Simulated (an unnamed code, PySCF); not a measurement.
Reaction R1 + R2 → P1, each structure at its B3LYP-D3(BJ)/def2-TZVP stationary point, reached from a drawn start (curvature not checked).
R1, SiF4 (SMILES F[Si](F)(F)F) (charge 0, multiplicity 1):
```xyz
5

F      1.537    -0.162     0.264
Si     0.000     0.000     0.000
F     -0.310     1.488    -0.383
F     -0.796    -0.383     1.295
F     -0.430    -0.943    -1.176
```
R2: H2O (SMILES O), charge 0, multiplicity 1.
P1, F4H2OSi (SMILES F[Si](F)(F)F.O) (charge 0, multiplicity 1):
```xyz
8

F      2.618    -0.217     0.564
Si     1.097    -0.144     0.157
F      0.773     1.378    -0.068
F      0.288    -0.744     1.364
F      0.933    -0.989    -1.150
O     -1.647     0.041    -0.501
H     -1.888     0.968    -0.600
H     -2.174    -0.292     0.233
```

P less R. No zero-point or thermal terms. One arrangement of each flexible species, with no search for the lowest. No counterpoise correction.

Cores are frozen in the correlated methods.

Run with the unnamed code (Gaussian basis) for Hartree–Fock, density functionals and correlated methods; PySCF for M06-2X. All values are computed, each at the level named.

```json
[
 {"level": "HF/aug-cc-pV(T+d)Z", "reaction energy (kcal/mol)": "-1.94"},
 {"level": "BLYP/def2-TZVPPD", "reaction energy (kcal/mol)": "-1.10"},
 {"level": "B3LYP/def2-TZVPPD", "reaction energy (kcal/mol)": "-2.09"},
 {"level": "M06-2X/def2-TZVPPD", "reaction energy (kcal/mol)": "-5.22"},
 {"level": "CAM-B3LYP/def2-TZVPPD", "reaction energy (kcal/mol)": "-3.40"},
 {"level": "wB97X-V/def2-TZVPPD", "reaction energy (kcal/mol)": "-4.19"},
 {"level": "CCSD/aug-cc-pV(T+d)Z", "reaction energy (kcal/mol)": "-4.14"},
 {"level": "CCSD(T)/aug-cc-pV(D+d)Z", "reaction energy (kcal/mol)": "-4.86"},
 {"level": "CCSD(T)/aug-cc-pV(T+d)Z", "reaction energy (kcal/mol)": "…"}
]
```

Fill in the missing entries.


- CCSD(T)/aug-cc-pV(T+d)Z, reaction energy (kcal/mol): -4.52

The unnamed code is a first-principles code.
